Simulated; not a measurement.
`O=C(O)[CH2][GaH2]` + HCl → `[Cl][GaH2]` + `CC(=O)O` at 400 K and 1 bar (ligand exchange at a Ga–C bond).

Program: an electronic-structure code. Geometries: PBE0-D4/def2-TZVP. ΔE: electronic, gas phase. CCSD(T)/CBS is the MP2 limit (def2-TZVPP, def2-QZVPP) plus CCSD(T) − MP2 in def2-TZVPP, frozen cores. This one scheme is used for every species. For Ga outer-core shells are correlated without core-valence functions, which leaves a few kJ/mol of doubt a bond. Scalar relativity is left out up to krypton. One conformer a species, not always the lowest. Close contacts that the SMILES don't draw, and that count in the energies: Ga···O 2.50 Å in `O=C(O)[CH2][GaH2]`.

```csv
species,CCSD(T)/CBS energy (Eh),H − E (kJ/mol),S (J/(mol·K))
`O=C(O)[CH2][GaH2]`,-2153.40072,202.5,378.2
HCl,-460.38127,29.6,195.4
`[Cl][GaH2]`,-2384.95520,55.3,280.7
`CC(=O)O`,-228.87529,185.0,309.7
```

H − E and S are ideal-gas, rigid-rotor, harmonic terms from PBE0-D4/def2-TZVP, for one conformer and one mirror image of each species. 1 Eh = 2625.50 kJ/mol, R = 8.31446 J/(mol·K).

Problem. By hand: ΔE, ΔH, ΔS and ΔG.

Solution. ΔE = (-2384.95520) + (-228.87529) − (-2153.40072) − (-460.38127) = -0.04850 Eh = -127.3 kJ/mol. Δ(H − E) = 55.3 + 185.0 − 202.5 − 29.6 = 8.2, so ΔH = -119.1 kJ/mol. ΔS = 280.7 + 309.7 − 378.2 − 195.4 = 16.8 J/(mol·K). ΔG = -119.1 − 400 × (16.8)/1000 = -125.8 kJ/mol.

Problem. By hand: the equilibrium constant, and the temperature at which ΔG would vanish if ΔH and ΔS stayed fixed.

Solution. log₁₀ K = −ΔG/(RT ln 10) = 16.4. ΔH and −TΔS have one sign here, so there is no such temperature.

ΔH outweighs TΔS. A doubt of 5 kJ/mol in ΔE shifts log₁₀ K by 0.7 here. Other conformers and mirror images would add mixing entropy, several J/(mol·K) or more a flexible species. These are equilibria of isolated gas molecules and say nothing of rates. Largest T1 diagnostic: 0.015 (customary marks: 0.02 for closed shells, 0.045 for open ones).

Wall times of runs on species here (2 to 10 atoms): PBE0-D4/def2-TZVPP single point (4 runs), 0.2 to 3.5 s each; CCSD(T)/def2-QZVPP single point (2 runs), 0.95 to 14 s each; CCSD(T)/def2-TZVPP single point (4 runs), 0.25 s to 4 min each; PBE0-D4/def2-TZVP relaxation (4 runs), 0.65 to 51 s each; MP2/def2-QZVPP single point (2 runs), 8.5 to 29 s each; PBE0-D4/def2-TZVP vibrational analysis (4 runs), 1.5 s to 2.9 min each. They ran on 2 to 4 threads of Arm Neoverse V2 (where recorded). Some hosts were shared, and the program was a development build.
